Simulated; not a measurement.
Ru, 44 electrons, occupied as [Kr] 4d7 5s1.

All-electron calculation, scalar-relativistic Kohn-Sham, SCAN, spin-polarised, spherical densities, finite nucleus; open shells are filled with parallel spins first (spin-orbit coupling, left out, can overturn this in heavy ions); meta-GGA in the generalised Kohn-Sham scheme; Fermi nuclear charge, rms radius 4.4809 fm. Program: a radial shooting solver on a logarithmic mesh with Libxc functionals.

Energy parts (eV):
| part | energy |
|---|---|
| total | -123314.905 |
| kinetic | 127520.743 |
| electron-nucleus | -297466.655 |
| Hartree | 50285.612 |
| exchange-correlation | -3654.605 |

Orbitals (lengths in bohr, moments of r in powers of bohr; <r^-3> diverges for s and p1/2; r(90%) holds 90 % of the orbital's charge):
| orbital | occ. | eigenvalue (eV) | r(90%) | <r^-3> |
|---|---|---|---|---|
| 1s up | 1 | -21982.74 | 0.0599 | - |
| 1s down | 1 | -21982.71 | 0.0599 | - |
| 2s up | 1 | -3174.784 | 0.225 | - |
| 2s down | 1 | -3174.330 | 0.225 | - |
| 2p up | 3 | -2840.016 | 0.207 | 3000 |
| 2p down | 3 | -2839.653 | 0.207 | 3001 |
| 3s up | 1 | -564.7563 | 0.592 | - |
| 3s down | 1 | -564.5552 | 0.592 | - |
| 3p up | 3 | -453.6950 | 0.607 | 516.6 |
| 3p down | 3 | -453.4405 | 0.606 | 516.2 |
| 3d up | 5 | -275.9693 | 0.611 | 69.31 |
| 3d down | 5 | -275.5136 | 0.611 | 69.28 |
| 4s up | 1 | -79.5923 | 1.49 | - |
| 4s down | 1 | -77.2246 | 1.48 | - |
| 4p up | 3 | -48.8279 | 1.67 | 76.72 |
| 4p down | 3 | -46.2966 | 1.67 | 77.82 |
| 4d up | 5 | -6.2457 | 2.77 | 5.296 |
| 5s up | 1 | -5.2222 | 4.82 | - |
| 4d down | 2 | -3.5246 | 2.88 | 5.277 |

The highest occupied level is 4d down at -3.525 eV. The density falls to 0.001 e/bohr^3 at r = 4.46 bohr. The spin density at the nucleus is 11.76 e/bohr^3 (1s 0.02, 2s -0.77, 3s 0.84, 4s -2.24, 5s 13.91). For comparison, the ionisation energy in NIST's Atomic Spectra Database is 7.361 eV (measured). In exact Kohn-Sham theory the highest level is minus the ionisation energy, but local and semilocal functionals leave it too shallow, through self-interaction and a potential that decays too fast; potentials with the right tail come closer. Spin moment in Bohr magnetons: 4.

Empty levels of this run are not shown, since the potential may be unsettled where no density lies.

Time and hardware: the calculation behind this took 0.15 s of wall time on one thread (processor not recorded).
